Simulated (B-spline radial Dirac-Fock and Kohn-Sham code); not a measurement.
L3 emission of Fr⁵⁺

System: the Fr⁵⁺ ion in the configuration [Xe] 4f14 5d10 6s2 6p2.

The run's input, task.json:

```json
{"items": [{
  "Z": 87,
  "q": 5,
  "cfg": [[1, 0, 2], [2, 0, 2], [2, 1, 6], [3, 0, 2], [3, 1, 6], [3, 2, 10], [4, 0, 2], [4, 1, 6], [4, 2, 10], [4, 3, 14], [5, 0, 2], [5, 1, 6], [5, 2, 10], [6, 0, 2], [6, 1, 2]],
  "A": 223,
  "rrms": 5.6951,
  "do": ["binding", "quiet", "decay"],
  "holes": ["K", "L1", "L2", "L3", "M1", "M2", "M3", "M4", "M5", "N1", "N2", "N3", "N4", "N5", "N6", "N7"]
}]}
```

Command: `python xray_run.py task.json out`

The computed values come from a radial finite-basis atomic code: one-electron (LDA, Dirac) transition rates at Dirac-Fock energies.

```
 line  multipole  energy (eV)  width (meV)  share (%)
   Lℓ         E1      10371.0          116       4.24
L3-M2         E2      10703.4         1.44     0.0524
L3-M3         E2      11362.1         1.30     0.0474
  Lα2         E1      11893.7          214       7.80
  Lα1         E1      12028.9         1880       68.6
  Lβ6         E1      13869.2         29.5       1.07
 Lβ15         E1      14422.6         41.2       1.50
  Lβ2         E1      14453.9          375       13.7
L3-N7         E2      14774.7         2.41     0.0879
  Lβ7         E1      14789.9         7.09      0.258
L3-O4         E1      14966.5         6.96      0.254
  Lβ5         E1      14971.5         63.4       2.31
L3-P1         E1      15007.0         1.51     0.0551
```

The listed lines hold 100.0 % of the radiative rate. The radiative width is 2.74 eV in the length form and 2.78 eV in the velocity form; the two differ because the transition energies are not eigenvalue differences of the potential that gave the orbitals.
